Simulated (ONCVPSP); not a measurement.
# Reading a pseudo-wave (No (Z = 102))

Columns: radius, all-electron u(r) and pseudo u(r) of the 5d shell (level -147.06 eV) of nobelium in the configuration [Xe] 4f14 5d10 5f14 6s2 6p6 7s1.75 7p0.25; PBE, scalar-relativistic, ONCV scheme, ONCVPSP 4.0.1.

| r (bohr) | all-electron | pseudo |
| --- | --- | --- |
| 0.120 | 0.2128 | 0.0288 |
| 0.240 | -0.7974 | 0.1662 |
| 0.360 | -0.0183 | 0.4516 |
| 0.480 | 0.9323 | 0.8773 |
| 0.600 | 1.3557 | 1.2296 |
| 0.720 | 1.3517 | 1.4294 |
| 0.840 | 1.1494 | 1.3680 |
| 0.960 | 0.8989 | 0.9943 |
| 1.080 | 0.6698 | 0.6730 |
| 1.200 | 0.4842 | 0.4839 |
| 1.320 | 0.3432 | 0.3430 |
| 1.440 | 0.2400 | 0.2399 |
| 1.560 | 0.1663 | 0.1662 |
| 1.680 | 0.1145 | 0.1144 |
| 1.800 | 0.0784 | 0.0783 |
| 1.920 | 0.0535 | 0.0535 |
| 2.040 | 0.0364 | 0.0364 |
| 2.160 | 0.0247 | 0.0247 |
| 2.280 | 0.0168 | 0.0168 |
| 2.400 | 0.0114 | 0.0113 |
| 2.520 | 0.0077 | 0.0077 |
| 2.640 | 0.0052 | 0.0052 |
| 2.760 | 0.0035 | 0.0035 |
| 2.880 | 0.0024 | 0.0024 |
| 3.000 | 0.0016 | 0.0016 |
| 3.120 | 0.0011 | 0.0011 |

How many radial nodes do the two functions have?

The all-electron 5d function has n − l − 1 = 2; the pseudo-wave has 0, since the states of the same l below it are removed with the core.

At about which radius was the pseudo-wave matched?

1.15 bohr, where the columns begin to agree (steps of 0.12 bohr).

Where does each function peak?

Outermost all-electron maximum near 0.60 bohr, pseudo maximum near 0.72 bohr (to the table’s step).

Is the pseudo-wave norm-conserving?

Yes: the ONCV scheme keeps the norm inside the radius equal to the all-electron one, which fixes the energy derivative of the logarithmic derivative at the level.

Time and hardware: the ONCVPSP run behind this took 6.1 s of wall time on one thread (processor not recorded).
